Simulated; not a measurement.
Reaction (hydrogenolysis of a Ga–N bond): `C[O][Ga]([CH3])[NH2]` + H₂ → `C[O][GaH][CH3]` + NH₃

Calculated with an electronic-structure code (gas phase, PBE0-D4/def2-TZVP geometries, no zero-point term in ΔE). CBS: MP2 limit from def2 TZ/QZ plus the TZ coupled-cluster correction, frozen cores. This one scheme is used for every species. DFT in def2-TZVPP. B3LYP here is the variant with VWN-RPA as its local correlation; programs differ in this. HSE06 is defined as in plane-wave codes. For Ga outer-core shells are correlated without core-valence functions, which leaves a few kJ/mol of doubt a bond. Scalar relativity is left out up to krypton. Each species was taken in one conformer, which may not be the lowest.

Task: Is it downhill or uphill in electronic energy at CCSD(T)/CBS, and by how much? (Best estimate.)

Result: the program gave: Uphill: ΔE = +6.6 kcal/mol.

Task: What do these levels give: r2SCAN-D4, B3LYP-D4, revPBE, r2SCAN, PBE0, B3LYP, HSE06, BHLYP, LC-ωPBE, HF/def2-SVP, HF/CBS(def2), MP2/CBS(def2)? (An estimate is asked.)

Result: The calculation gave: r2SCAN-D4 5.4, B3LYP-D4 4.9, revPBE 2.6, r2SCAN 5.1, PBE0 3.2, B3LYP 3.3, HSE06 3.2, BHLYP 3.3, LC-ωPBE 4.3, HF/def2-SVP 1.9, HF/CBS(def2) 2.2, MP2/CBS(def2) 8.4 kcal/mol.

Largest T1 diagnostic among the species: 0.014.

Leaving LDA and LC-ωPBE aside and taking each functional with its dispersion term where it has one, the values, not all of them listed here, spread over 4.0 kcal/mol, from B97M-V to r2SCAN-D4. LDA lies +1.3 kcal/mol from PBE without D4. In def2-TZVPP, CCSD(T) changes the Hartree–Fock value by +3.6 kcal/mol (the triples alone add +0.7 kcal/mol) and MP2 changes it by +5.4 kcal/mol.

Wall times of runs on species here (2 to 13 atoms): PBE0-D4/def2-TZVPP single point (4 runs), 0.05 to 3.2 s each on 2 to 4 threads, plus one NVIDIA H100 GPU for one of the runs; PBE0-D4/def2-TZVP vibrational analysis (4 runs), 0.15 s to 3.2 min each on 2 to 4 threads, plus one NVIDIA H100 GPU for one of the runs. The processor was AMD EPYC 7R13 (where recorded). Some hosts and some GPUs were shared, so the times are rough. The program was a development build.
